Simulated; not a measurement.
Ideal-gas functions of `[F][SnH2][Br]` at 600 K and 1 bar, from a frequency run at PBE0-D4/def2-TZVP.

Molar mass 219.63 g/mol, point group Cs (symmetry number 1), electronic degeneracy 1, moments of inertia 57.337, 342.882, 391.532 u Å². Harmonic wavenumbers (cm⁻¹, unscaled): 131, 269, 426, 501, 615, 649, 667, 1983, 2000.

Use S(trans) = R[1.5 ln M + 2.5 ln T − 1.1517]; rotational temperatures θ = 24.2544 K / I; S(rot) = R[ln(√π/σ · √(T³/θAθBθC)) + 1.5]; for each mode x = 1.438777 ν̃/T, S = R[x/(eˣ − 1) − ln(1 − e⁻ˣ)] and H = RT x/(eˣ − 1); 1 cm⁻¹ = 0.0119627 kJ/mol; R = 8.31446 J/(mol·K).

By hand: the entropy, in J/(mol·K).

Translation 190.6. Rotation: θ = 0.423, 0.0707, 0.0619 K, giving 123.2. Vibration, mode by mode: 17.98, 12.10, 8.49, 7.27, 5.80, 5.43, 5.24, 0.42, 0.40, in all 63.1. Electronic 0.0. Sum 376.9 J/(mol·K).

By hand: H − E and G − E in kJ/mol, counted from the electronic energy.

Zero-point energy ½ × 7241 × 0.0119627 = 43.3; thermal vibration 19.9; translation, rotation and pV give 4 RT = 20.0. H − E = 83.2 kJ/mol, and G − E = 83.2 − 600 × 376.9/1000 = -142.9 kJ/mol.

Vibration gives 17 % of the entropy, 18.0 J/(mol·K) of it from the mode under 150 cm⁻¹: soft modes count most, and the harmonic formula is weakest for them.

Wall-clock times of runs on this molecule (5 atoms): PBE0-D4/def2-TZVP relaxation, 19 s; PBE0-D4/def2-TZVP vibrational analysis, 42 s. They ran on 2 threads of AMD EPYC 7R13. The hosts were shared with other jobs. The program was a development build.
